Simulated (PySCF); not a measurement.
Gas-phase reaction: Sn(CH3)4 + O2 + C2H2 (acetylene) ⇌ Sn(OH)2 + 2 C3H6 (propylene)

Energies from PySCF, thermal terms from the rigid-rotor harmonic-oscillator model, ideal gas at 1 bar. † marks an energy on the PBE0/def2-TZVP geometry and frequencies; other levels use their own. MP2 freezes the core. Open shells (unrestricted): O2 (multiplicity 3); the rest are closed-shell singlets. Sn: scalar-relativistic def2 core potential, no spin-orbit coupling. Sn(OH)2: computed as isolated molecules; such fragments, hydroxides, amides, oligomers or adducts are transient or little studied in the gas. MP2 isn't extrapolated to the basis-set limit; its ΔH°(298 K) is -512.5 kJ in def2-SVP and -542.6 kJ in def2-TZVPP. The harmonic model lacks anharmonicity and excited electronic states, which grow with temperature; levels with a mode under 35 cm⁻¹ are left out. Internal rotation in Sn(CH3)4, Sn(OH)2, C3H6 (propylene) is treated as a harmonic vibration of one conformer, which makes the entropy rough.

```json
[
 {"level": "HF/def2-TZVP†", "ΔE electronic, kJ": "-518", "ΔH°(298 K), kJ": "-499", "ΔS°(298 K), J/K": "8", "ΔG°(1000 K), kJ": "-492"},
 {"level": "MP2/def2-SVP†", "ΔE electronic, kJ": "-531", "ΔH°(298 K), kJ": "-512", "ΔS°(298 K), J/K": "8", "ΔG°(1000 K), kJ": "-506"},
 {"level": "PBE/def2-SVP", "ΔE electronic, kJ": "-547", "ΔH°(298 K), kJ": "-531", "ΔS°(298 K), J/K": "4", "ΔG°(1000 K), kJ": "-521"},
 {"level": "PBE/def2-TZVP†", "ΔE electronic, kJ": "-562", "ΔH°(298 K), kJ": "-543", "ΔS°(298 K), J/K": "8", "ΔG°(1000 K), kJ": "-537"},
 {"level": "ωB97M-V/def2-TZVP†", "ΔE electronic, kJ": "-560", "ΔH°(298 K), kJ": "-541", "ΔS°(298 K), J/K": "8", "ΔG°(1000 K), kJ": "-534"}
]
```
ΔH° is lowest at PBE/def2-TZVP† and highest at HF/def2-TZVP†. No reference value is set beside these.
